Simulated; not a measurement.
Computed with an electronic-structure code on PBE0-D4/def2-TZVP structures; ΔE is electronic, products minus reactants. CBS: MP2 limit from def2 TZ/QZ plus the TZ coupled-cluster correction, frozen cores. Functionals use def2-TZVPP. B3LYP here is the variant with VWN-RPA as its local correlation; programs differ in this. One conformer a species, not always the lowest. Close contacts that the SMILES don't draw, and that count in the energies: H···B 1.34 Å in `BB[SiH2]O`.

Reaction (cleavage of the B–B bond): `BB[SiH2]O` + `[OH][AlH][CH2]S` → `B[O][AlH][CH2]S` + `B[SiH2]O`

```
             level  ΔE (eV)
            PBE-D4    -0.74
           ωB97M-V    -1.08
            r2SCAN    -0.92
             B3LYP    -1.34
    MP2/def2-TZVPP    -1.04
SCS-MP2/def2-TZVPP    -1.30
CCSD(T)/def2-TZVPP    -1.16
      HF/CBS(def2)    -2.21
```

What does CCSD(T)/CBS give? (An estimate is asked.)

Computed: -1.08 eV. The listed levels differ from it by 0.34, 0.00, 0.16, -0.26, 0.04, -0.22, -0.08, -1.13 eV.

Largest T1 diagnostic among the species: 0.013.

In def2-TZVPP, CCSD(T) changes the Hartree–Fock value by +1.04 eV (the triples alone add +0.16 eV) and MP2 changes it by +1.16 eV. From PBE to PBE0 (25 % exact exchange), in def2-TZVPP and without D4, ΔE moves by −0.17 eV.

CCSD(T)/CBS has its own doubt, a few kJ/mol and more with outer-core shells, so smaller differences from it don't rank the levels.

Wall-clock times of runs on species here (8 to 11 atoms): PBE-D4/def2-TZVPP single point (4 runs), 1.9 to 3.4 s each on 2 to 4 threads; PBE0-D4/def2-TZVP vibrational analysis (3 runs), 49 s to 2.5 min each on 2 threads. They ran on Arm Neoverse V1 or Arm Neoverse V2. The hosts were shared, so the times are rough. The program was a development build.
